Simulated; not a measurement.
C$_{3}$H$_{10}$AlCl, singlet: a saddle search.

The input file, in.yaml:

```yaml
crystal:
  periodic: [false, false, false]
  atoms:
    - {symbol: Al, position_ang: [0.013696, -0.217507, -0.026158]}
    - {symbol: Cl, position_ang: [2.096083, 0.580163, -1.288887]}
    - {symbol: C, position_ang: [0.789704, -1.403823, 1.214523]}
    - {symbol: C, position_ang: [-1.319934, -0.714516, -1.485831]}
    - {symbol: H, position_ang: [1.093455, 1.316189, -0.569201]}
    - {symbol: C, position_ang: [-0.142421, 1.688729, 0.539584]}
    - {symbol: H, position_ang: [1.143873, -2.296290, 0.776371]}
    - {symbol: H, position_ang: [0.003809, -1.831635, 1.961782]}
    - {symbol: H, position_ang: [1.558133, -1.011407, 1.820958]}
    - {symbol: H, position_ang: [-1.009819, -1.630284, -1.980059]}
    - {symbol: H, position_ang: [-2.311525, -0.847504, -1.096339]}
    - {symbol: H, position_ang: [-1.284684, 0.119499, -2.225189]}
    - {symbol: H, position_ang: [-0.438318, 2.488809, -0.104131]}
    - {symbol: H, position_ang: [-0.891557, 1.480783, 1.287880]}
    - {symbol: H, position_ang: [0.740812, 2.177076, 1.248633]}
basis:
  gaussian: {orbitals: def2-SVP}
hamiltonian: {xc: pbe, dispersion: d4}
saddle:
  f_tol: 0.02
  max_steps: 40
  mode_guess:
    - [-0.1915, 0.0980, 0.1653]
    - [0.1141, 0.0467, -0.0596]
    - [-0.0038, -0.0419, -0.0375]
    - [0.0106, -0.0499, 0.0067]
    - [0.6225, 0.2134, -0.2790]
    - [-0.2368, -0.0754, 0.1352]
    - [-0.1063, -0.0704, -0.0429]
    - [0.0353, 0.0133, 0.0307]
    - [0.0401, -0.0818, -0.0876]
    - [0.0370, -0.0499, 0.0138]
    - [-0.0127, -0.0615, -0.0227]
    - [-0.0013, -0.0420, 0.0051]
    - [-0.0379, -0.1389, -0.0347]
    - [-0.2225, 0.3459, 0.2418]
    - [-0.0467, -0.1057, -0.0346]
```

Run by:

```bash
dft run in.yaml --threads 8 --pin off --events-out ev --progress --plain --max-ram 19148MiB
```

Output of the program:

```
Functional definition: PBE
  name "PBE"
  cite "Perdew, Burke & Ernzerhof, Phys. Rev. Lett. 77, 3865 (1996) doi:10.1103/PhysRevLett.77.3865"
  parent pbe
  parameter kappa = 0.804
  parameter beta = 0.06672455060314922
  exchange = pbe_x(kappa = kappa, mu = beta*pi^2/3)
  correlation = pbe_c(beta = beta)
1442 factors; their error is unknown
mean field evaluation 1: about -22350.0403 eV, gradient 9.3e1 eV
mean field evaluation 2: about -22314.9444 eV, gradient 1.3e2 eV
mean field evaluation 4: about -22371.3947 eV, gradient 1.1e1 eV
mean field evaluation 8: about -22371.7313 eV, gradient 2.5e-1 eV
mean field evaluation 16: about -22371.6720 eV, gradient 3.3e-4 eV
mean field -22371.67203287 eV, -822.1437831439 hartree, gradient 2.9e-5 eV, S^2 0.000000; 0 other end points of the search recorded, 0 dependent functions left out
the calculation of the forces begins
reference -22371.67207214 eV, -822.1437845871 hartree; 29, 29 occupied and 99, 99 virtual orbitals, 1442 factors
these checks for a lower state are left out or cut short: stability, starts, cluster_reference, orbital_swaps, neighbouring_geometries, increment
1442 factors; their error is unknown
mean field -22371.66960404 eV, -822.1436938863 hartree, gradient 1.7e-6 eV, S^2 0.000000; 0 other end points of the search recorded, 0 dependent functions left out
the calculation of the forces begins
reference -22371.66964329 eV, -822.1436953286 hartree; 29, 29 occupied and 99, 99 virtual orbitals, 1442 factors
these checks for a lower state are left out or cut short: stability, starts, cluster_reference, orbital_swaps, neighbouring_geometries, increment
1442 factors; their error is unknown
mean field evaluation 32: about -22371.6723 eV, gradient 2.2e-6 eV
mean field -22371.67227359 eV, -822.1437919903 hartree, gradient 2.2e-6 eV, S^2 0.000000; 0 other end points of the search recorded, 0 dependent functions left out
the calculation of the forces begins
reference -22371.67231284 eV, -822.1437934328 hartree; 29, 29 occupied and 99, 99 virtual orbitals, 1442 factors
saddle step   1: F+E_penalty+E_count = -22371.98541534 eV  max|allowed force component| = 3.650e0 eV/Å  curvature = -1.5072 eV/Å²  mode residual = 2.60e0 eV/Å²  Δτ_max = 0.0000 Å  (1 rotations, 3 force calls, 63 SCF iters)  cluster: 3 rotations left out, max|force component along them| = 1.055e-8 eV/Å
saddle step   2: F+E_penalty+E_count = -22372.50131879 eV  max|allowed force component| = 1.226e0 eV/Å  curvature = -1.4916 eV/Å²  mode residual = 1.15e0 eV/Å²  Δτ_max = 0.1200 Å  (1 rotations, 3 force calls, 64 SCF iters)  cluster: 3 rotations left out, max|force component along them| = 4.472e-9 eV/Å
saddle step   3: F+E_penalty+E_count = -22372.55244489 eV  max|allowed force component| = 7.659e-1 eV/Å  curvature = -1.3258 eV/Å²  mode residual = 1.03e0 eV/Å²  Δτ_max = 0.0522 Å  (1 rotations, 3 force calls, 64 SCF iters)  cluster: 3 rotations left out, max|force component along them| = 7.534e-9 eV/Å
saddle step   4: F+E_penalty+E_count = -22372.57308303 eV  max|allowed force component| = 3.226e-1 eV/Å  curvature = -1.1870 eV/Å²  mode residual = 7.90e-1 eV/Å²  Δτ_max = 0.0450 Å  (1 rotations, 3 force calls, 64 SCF iters)  cluster: 3 rotations left out, max|force component along them| = 7.669e-9 eV/Å
saddle step   5: F+E_penalty+E_count = -22372.56714626 eV  max|allowed force component| = 2.089e-1 eV/Å  curvature = -1.0416 eV/Å²  mode residual = 7.40e-1 eV/Å²  Δτ_max = 0.0560 Å  (1 rotations, 3 force calls, 64 SCF iters)  cluster: 3 rotations left out, max|force component along them| = 8.843e-9 eV/Å
saddle step   6: F+E_penalty+E_count = -22372.57079202 eV  max|allowed force component| = 1.315e-1 eV/Å  curvature = -0.9342 eV/Å²  mode residual = 5.70e-1 eV/Å²  Δτ_max = 0.0155 Å  (1 rotations, 3 force calls, 64 SCF iters)  cluster: 3 rotations left out, max|force component along them| = 8.312e-9 eV/Å
saddle step   7: F+E_penalty+E_count = -22372.57085225 eV  max|allowed force component| = 8.522e-2 eV/Å  curvature = -0.8684 eV/Å²  mode residual = 4.80e-1 eV/Å²  Δτ_max = 0.0072 Å  (1 rotations, 3 force calls, 66 SCF iters)  cluster: 3 rotations left out, max|force component along them| = 8.173e-9 eV/Å
[...]
saddle step  34: F+E_penalty+E_count = -22372.46933656 eV  max|allowed force component| = 1.262e-1 eV/Å  curvature = +0.1931 eV/Å²  mode residual = 4.34e-1 eV/Å²  Δτ_max = 0.0589 Å  (1 rotations, 4 force calls, 72 SCF iters)  cluster: 3 rotations left out, max|force component along them| = 3.388e-9 eV/Å
saddle step  35: F+E_penalty+E_count = -22372.45929616 eV  max|allowed force component| = 1.270e-1 eV/Å  curvature = +0.1751 eV/Å²  mode residual = 4.28e-1 eV/Å²  Δτ_max = 0.0591 Å  (1 rotations, 4 force calls, 72 SCF iters)  cluster: 3 rotations left out, max|force component along them| = 3.090e-9 eV/Å
saddle step  36: F+E_penalty+E_count = -22372.44900457 eV  max|allowed force component| = 1.275e-1 eV/Å  curvature = +0.1579 eV/Å²  mode residual = 4.21e-1 eV/Å²  Δτ_max = 0.0592 Å  (1 rotations, 4 force calls, 72 SCF iters)  cluster: 3 rotations left out, max|force component along them| = 3.154e-9 eV/Å
saddle step  37: F+E_penalty+E_count = -22372.43852211 eV  max|allowed force component| = 1.275e-1 eV/Å  curvature = +0.1432 eV/Å²  mode residual = 4.15e-1 eV/Å²  Δτ_max = 0.0593 Å  (1 rotations, 4 force calls, 72 SCF iters)  cluster: 3 rotations left out, max|force component along them| = 3.408e-9 eV/Å
saddle step  38: F+E_penalty+E_count = -22372.42789796 eV  max|allowed force component| = 1.272e-1 eV/Å  curvature = +0.1288 eV/Å²  mode residual = 4.08e-1 eV/Å²  Δτ_max = 0.0594 Å  (1 rotations, 4 force calls, 72 SCF iters)  cluster: 3 rotations left out, max|force component along them| = 3.543e-9 eV/Å
saddle step  39: F+E_penalty+E_count = -22372.41718026 eV  max|allowed force component| = 1.265e-1 eV/Å  curvature = +0.1143 eV/Å²  mode residual = 4.00e-1 eV/Å²  Δτ_max = 0.0594 Å  (1 rotations, 4 force calls, 72 SCF iters)  cluster: 3 rotations left out, max|force component along them| = 3.560e-9 eV/Å
saddle step  40: F+E_penalty+E_count = -22372.40642034 eV  max|allowed force component| = 1.255e-1 eV/Å  curvature = +0.1018 eV/Å²  mode residual = 3.93e-1 eV/Å²  Δτ_max = 0.0594 Å  (1 rotations, 4 force calls, 72 SCF iters)  cluster: 3 rotations left out, max|force component along them| = 3.798e-9 eV/Å
Error: the saddle search did not converge after 40 steps: max|allowed force component| = 1.26e-1 eV/Å (threshold 2.0e-2). At the last step the curvature along the mode is +0.102 eV/Å² (extrapolated from the last rotation, not read by a force call), not resolved as negative, so the search is still climbing. That curvature's residual is 3.93e-1 eV/Å². Where the curvature misses the negative of `saddle.curvature_tol` by less than that, a larger `saddle.rotation.max_rotations` or a tighter `saddle.rotation.residual_tol` may find a negative one. To go on, start nearer the saddle, give a better `saddle.mode_guess`, or set a larger `saddle.max_steps` (a set value also replaces the default of 250 for a search that goes on from a second negative curvature), or search again from the last step's geometry and mode. From 29 of its steps before the last this search moved with no negative curvature along its mode to follow. A search started from a geometry of this one does not count those moves and, where it converges, warns only of its own. With `saddle.order_check` unset, a search from the last step can check the order less strictly than this one. `saddle.order_check: true` asks for the full check and warns where it cannot tell. Where this run's directory can be resumed (`checkpoint.write`), a resume goes on for up to `saddle.max_steps` more
F+E_penalty+E_count at the last step = -22372.40642034 eV
to start another search from the last step: its geometry and its mode (saddle.mode_guess, Cartesian), with saddle.order_check: true (the message says why):
  atoms:
    - { symbol: Al, position_ang: [-0.36390016, -0.17318637, 0.21546824] }
    - { symbol: Cl, position_ang: [2.33457832, 0.70137466, -1.47041176] }
    - { symbol: C, position_ang: [0.65047275, -1.53644400, 1.22896760] }
    - { symbol: C, position_ang: [-1.30115093, -0.77644307, -1.41820023] }
    - { symbol: H, position_ang: [2.77736228, 1.89959666, -1.22390639] }
    - { symbol: C, position_ang: [-0.52308432, 1.70101498, 0.83738107] }
    - { symbol: H, position_ang: [0.73286115, -2.47738420, 0.64440169] }
    - { symbol: H, position_ang: [0.17085505, -1.79871729, 2.19798391] }
    - { symbol: H, position_ang: [1.68204876, -1.20261520, 1.47121681] }
    - { symbol: H, position_ang: [-0.81994442, -1.68125878, -1.84699976] }
    - { symbol: H, position_ang: [-2.35638231, -1.05791484, -1.20024260] }
    - { symbol: H, position_ang: [-1.34102951, -0.00163971, -2.21214560] }
    - { symbol: H, position_ang: [-0.69354040, 2.36603775, -0.03617892] }
    - { symbol: H, position_ang: [-1.33446539, 1.91988456, 1.56617328] }
    - { symbol: H, position_ang: [0.42662611, 2.01597685, 1.32042866] }
  mode_guess:
    - [-0.21037016, -0.02817221, 0.15038024]
    - [0.16636328, 0.22069611, -0.02179481]
    - [-0.05264663, -0.02910081, 0.00533638]
    - [-0.02982741, -0.03706771, 0.04160683]
    - [0.66746648, 0.10349604, -0.38212702]
    - [-0.18447871, -0.01016232, 0.11111885]
    - [-0.13337052, -0.00819245, -0.04241213]
    - [0.07957633, -0.05608396, 0.06286981]
    - [-0.01269276, -0.05193285, -0.12516266]
    - [0.05194096, -0.01236217, 0.07806197]
    - [-0.04095791, -0.08333514, -0.07152790]
    - [0.01438341, -0.03626260, 0.03900872]
    - [-0.09193153, -0.09877184, 0.02483532]
    - [-0.11839457, 0.23244149, 0.11168508]
    - [-0.10506025, -0.10518958, 0.01812134]
  order_check: true


[the SCF lines of later steps are left out]
```

The run took 75 s on 8 CPU threads of an AMD EPYC 7B13 (shared host), with 0.73 GiB of host memory at its peak.


The run did not converge within its limit.